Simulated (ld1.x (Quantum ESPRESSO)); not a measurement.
Logarithmic derivatives: Pu, ultrasoft

```json
{"Element": "plutonium (Pu)", "Generator": "ld1.x (Quantum ESPRESSO) 7.5", "Type": "ultrasoft", "Functional": "PBE", "Relativity": "scalar-relativistic", "Frozen core": "[Xe] 4f14", "Valence charge": "26", "Reference configuration": "5d10 5f6 6s2 6p6 6d0 7s1.75 7p0.25", "Partial waves": "6s (bound): rcut 2.20, rcutus 2.45 bohr; 7s (bound): rcut 2.20, rcutus 2.45 bohr; 6p (bound): rcut 2.50, rcutus 3.10 bohr; 7p (bound): rcut 2.50, rcutus 3.10 bohr; 5d (bound): rcut 1.50, rcutus 1.65 bohr; 6d (bound, empty): rcut 1.50, rcutus 1.65 bohr; 5f (bound): rcut 1.45, rcutus 1.75 bohr; 5f channel at 1.5 Ry: rcut 1.45, rcutus 1.75 bohr", "Local potential": "all-electron potential smoothed inside 1.60 bohr (lloc = -1)", "Core correction": "none", "Augmentation charge": "PSQ, inside the norm-conserving radii"}
```

The phase is arctan(r·u′/u) with u = r·R(r), unwrapped; energies in Ry, scanned from -10 to 5 Ry. A pole is an energy at which the radial function vanishes at the test radius. The pseudo phase is shifted by a multiple of π to meet the all-electron one at the reference energy, and phase errors are pseudo minus all-electron; the curves can meet again beyond the range given. Levels narrower than the energy grid can be missing from the lists of poles. n/a: not evaluated, since a narrow level or a reset projector energy made the automatic matching unsafe.

Problem. For each channel, where are the poles, and over which energies does the pseudopotential scatter like the atom?

Solution.

```tsv
channel	radius (bohr)	reference energy (Ry)	poles, all-electron	poles, pseudo	unbroken range about the reference energy with phases within 0.05 rad	phase error 1 Ry above the reference energy (rad)
s	3.36	-0.30	-3.60, 1.43	-3.60, 1.46	n/a	n/a
p	3.36	-0.09	-1.57, 2.88	-1.56, -1.01, 1.01	-0.7 to 0.2	-0.779
d	3.36	-0.12	0.57	0.57	below 2.1	+0.002
f	3.36	-0.17	-0.11, 3.10	-0.11, 3.10	the whole range	+0.000
```

Note: ghost state, extra bound levels that the all-electron valence spectrum of the same l lacks: s at -54.6 eV (p not tested). A true bound ghost makes a file unfit for plane-wave use. Its overlap operator is not positive definite in a basis up to 400 Ry (lowest eigenvalue p -0.40), so the file is unfit for use: the generalised eigenproblem breaks down once the basis is large enough, and its test numbers describe a broken file.

Phases in the d channel:

| E (Ry) | all-electron | pseudo |
| --- | --- | --- |
| -10.00 | 1.476 | 1.476 |
| -9.52 | 1.474 | 1.474 |
| -9.04 | 1.471 | 1.471 |
| -8.56 | 1.468 | 1.468 |
| -8.08 | 1.465 | 1.465 |
| -7.60 | 1.462 | 1.462 |
| -7.12 | 1.458 | 1.458 |
| -6.64 | 1.454 | 1.454 |
| -6.16 | 1.449 | 1.449 |
| -5.68 | 1.444 | 1.444 |
| -5.20 | 1.438 | 1.438 |
| -4.72 | 1.431 | 1.431 |
| -4.24 | 1.423 | 1.423 |
| -3.76 | 1.413 | 1.413 |
| -3.28 | 1.401 | 1.401 |
| -2.80 | 1.386 | 1.386 |
| -2.32 | 1.365 | 1.365 |
| -1.84 | 1.335 | 1.335 |
| -1.36 | 1.284 | 1.285 |
| -0.88 | 1.178 | 1.178 |
| -0.40 | 0.738 | 0.738 |
| 0.08 | -1.195 | -1.194 |
| 0.56 | -1.568 | -1.567 |
| 1.04 | -1.700 | -1.698 |
| 1.52 | -1.825 | -1.818 |
| 2.00 | -2.068 | -2.041 |
| 2.48 | -3.064 | -2.887 |
| 2.96 | -4.226 | -4.150 |
| 3.44 | -4.494 | -4.462 |
| 3.92 | -4.597 | -4.577 |
| 4.40 | -4.655 | -4.638 |
| 4.88 | -4.696 | -4.679 |

The phases are scanned on a grid, which can step over a narrow ghost, so a range of agreement may be shorter than given.

The run behind this took 4.5 s (wall time) on one thread (processor not recorded).
